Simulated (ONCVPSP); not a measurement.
# Logarithmic derivatives: Po, ONCV

```json
{"Element": "Po", "Generator": "ONCVPSP 4.0.1", "Type": "optimised norm-conserving Vanderbilt (ONCV)", "Functional": "PBE", "Relativity": "fully relativistic", "Frozen core": "[Xe] 4f14", "Valence charge": "16", "Reference configuration": "5d10 6s1.5 6p4.5", "Partial waves": "6s: rc 1.55 bohr, ncon 4, nbas 9, qcut 3.3 1/bohr, 2 projectors, debl 1 Ha; 6p: rc 1.85 bohr, ncon 3, nbas 8, qcut 5.1 1/bohr, 2 projectors, debl 1.1 Ha; 5d: rc 1.70 bohr, ncon 5, nbas 9, qcut 9.3 1/bohr, 2 projectors, debl 2.5 Ha", "Local potential": "polynomial inside 1.00 bohr (lpopt 5, dvloc0 0 Ha)", "Core correction": "none"}
```

Open shells are filled in proportion to 2j + 1.

The phase is arctan(r·R′/R) of the radial function R(r), unwrapped; energies in Ha, scanned from -3 to 5 Ha. A pole is an energy at which the radial function vanishes at the test radius. The pseudo phase is shifted by a multiple of π to meet the all-electron one at the reference energy, and phase errors are pseudo minus all-electron; the curves can meet again beyond the range given. Levels narrower than the energy grid can be missing from the lists of poles.

| channel | radius (bohr) | reference energy (Ha) | poles, all-electron | poles, pseudo | unbroken range about the reference energy with phases within 0.05 rad | phase error 1 Ha above the reference energy (rad) |
| --- | --- | --- | --- | --- | --- | --- |
| s | 1.57 | -0.64 | 4.81 | 4.63 | the whole range | +0.000 |
| p3/2 | 1.88 | -0.19 | 3.74 | -2.77, 3.84 | above -2.4 | -0.000 |
| p1/2 | 1.88 | -0.29 | 2.87 | 2.79 | below 3.9 | +0.000 |
| d5/2 | 1.72 | -1.19 | -0.54 | -0.54 | the whole range | -0.000 |
| d3/2 | 1.72 | -1.32 | -0.74 | -0.74 | the whole range | -0.000 |

Note: ghosts flagged at negative energy: s at -157.7 eV, p3/2 at -77.3 eV, p1/2 at -118.8 eV; GHOST(+) flagged for s at 149.2 eV, p3/2 at 371.2 eV. A true bound ghost makes a file unfit for plane-wave use.

Phases in the s channel:

```
E (Ha)  all-electron  pseudo
 -2.98         1.135   1.136
 -2.76         1.097   1.098
 -2.54         1.052   1.053
 -2.32         0.999   1.000
 -2.10         0.933   0.933
 -1.88         0.850   0.851
 -1.66         0.745   0.746
 -1.44         0.610   0.611
 -1.22         0.437   0.437
 -1.00         0.222   0.222
 -0.78        -0.028  -0.028
 -0.56        -0.285  -0.285
 -0.34        -0.521  -0.521
 -0.12        -0.716  -0.716
  0.10        -0.870  -0.870
  0.32        -0.990  -0.990
  0.54        -1.083  -1.083
  0.76        -1.157  -1.157
  0.98        -1.216  -1.216
  1.20        -1.265  -1.265
  1.42        -1.306  -1.306
  1.64        -1.340  -1.340
  1.86        -1.369  -1.369
  2.08        -1.395  -1.395
  2.30        -1.417  -1.417
  2.52        -1.438  -1.438
  2.74        -1.455  -1.456
  2.96        -1.472  -1.472
  3.18        -1.487  -1.487
  3.40        -1.500  -1.501
  3.62        -1.513  -1.514
  3.84        -1.525  -1.527
  4.06        -1.536  -1.539
  4.28        -1.547  -1.551
  4.50        -1.557  -1.563
  4.72        -1.567  -1.577
  4.94        -1.577  -1.593
```

The phases are scanned on a grid, which can step over a narrow ghost, so a range of agreement may be shorter than given.

The ONCVPSP run behind this took 8.2 s (wall time) on one thread (processor not recorded).
